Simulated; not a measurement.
Input file for C3H9InSe3:

```yaml
crystal:
  periodic: [false, false, false]
  atoms:
    - {symbol: C, position_ang: [1.743702, 0.344624, -1.100570]}
    - {symbol: Se, position_ang: [1.161556, -1.352334, -1.855588]}
    - {symbol: In, position_ang: [-2.148040, 0.383118, -2.419191]}
    - {symbol: Se, position_ang: [-0.678579, -1.860928, -0.535877]}
    - {symbol: C, position_ang: [0.167587, -2.091569, 1.204999]}
    - {symbol: Se, position_ang: [-1.398111, 2.510823, -1.016913]}
    - {symbol: C, position_ang: [-1.354180, 1.729487, 0.785133]}
    - {symbol: H, position_ang: [0.941194, 1.083304, -1.144782]}
    - {symbol: H, position_ang: [2.103120, 0.196235, -0.084451]}
    - {symbol: H, position_ang: [2.574410, 0.663875, -1.732395]}
    - {symbol: H, position_ang: [-0.622326, -2.412901, 1.884832]}
    - {symbol: H, position_ang: [0.934905, -2.859190, 1.131188]}
    - {symbol: H, position_ang: [0.585691, -1.148986, 1.550719]}
    - {symbol: H, position_ang: [-0.352571, 1.359855, 1.002603]}
    - {symbol: H, position_ang: [-2.069749, 0.915221, 0.882932]}
    - {symbol: H, position_ang: [-1.611408, 2.516867, 1.491659]}
basis:
  gaussian: {orbitals: def2-TZVPP}
correlation: {method: ccsd_t}
output: {orbitals: {seedname: orbitals}}
```

```sh
$ dft run in.yaml --threads 4 --pin off --events-out ev --progress --plain --max-ram 46080MiB --backend cuda --devices 0, --max-vram 37GiB
```

Log, shortened:

```
Functional definition: HF
2720 factors; integrals over basis functions are off by at most 1.0e-3 eV
mean field evaluation 1: about -204290.2258 eV, gradient 3.5e1 eV
mean field evaluation 2: about -204290.5903 eV, gradient 3.5e1 eV
mean field evaluation 4: about -204294.5375 eV, gradient 4.8e0 eV
mean field evaluation 8: about -204294.6354 eV, gradient 3.0e-1 eV
mean field evaluation 16: about -204294.6363 eV, gradient 1.8e-6 eV
mean field -204294.63626352 eV, -7507.6894068063 hartree, gradient 1.8e-6 eV, S^2 0.000000; 1 other end points of the search recorded, 0 dependent functions left out
34 core orbitals not correlated: weight in the atoms' cores, before any rotation towards them, 1.000 or more for the frozen orbitals, at most 0.000 for the correlated occupied ones
reference -204294.63626352 eV, -7507.6894068063 hartree; 41, 41 occupied and 338, 338 virtual orbitals, 2720 factors
second order -44.74192802 eV of doubles, -0.00000000 eV of singles
cycle   1  -44.35744970 eV  change    3.8e-1 eV  update   1.5e-1
cycle   2  -45.54016940 eV  change    -1.2e0 eV  update   4.3e-2
cycle   3  -45.71359833 eV  change   -1.7e-1 eV  update   2.3e-2
cycle   4  -45.68574973 eV  change    2.8e-2 eV  update   6.3e-3
cycle   5  -45.68230992 eV  change    3.4e-3 eV  update   3.8e-3
cycle   6  -45.68402762 eV  change   -1.7e-3 eV  update   1.4e-3
cycle   7  -45.68324077 eV  change    7.9e-4 eV  update   6.8e-4
cycle   8  -45.68313131 eV  change    1.1e-4 eV  update   2.3e-4
cycle   9  -45.68333430 eV  change   -2.0e-4 eV  update   1.0e-4
cycle  10  -45.68328895 eV  change    4.5e-5 eV  update   4.1e-5
perturbative correction -1.83396495 eV, -0.0673969688 hartree
Total energy: -204342.15351742 eV, -7509.4356336788 hartree
```

Run time 43 s (4 threads of an AMD EPYC 7R13 on a shared host and a share of an NVIDIA H100 80 GB); peak host memory 0.94 GiB.

MP2 recovers 94.2 % of the CCSD(T) correlation energy and the triples give 3.9 %; T1 = 0.0117.
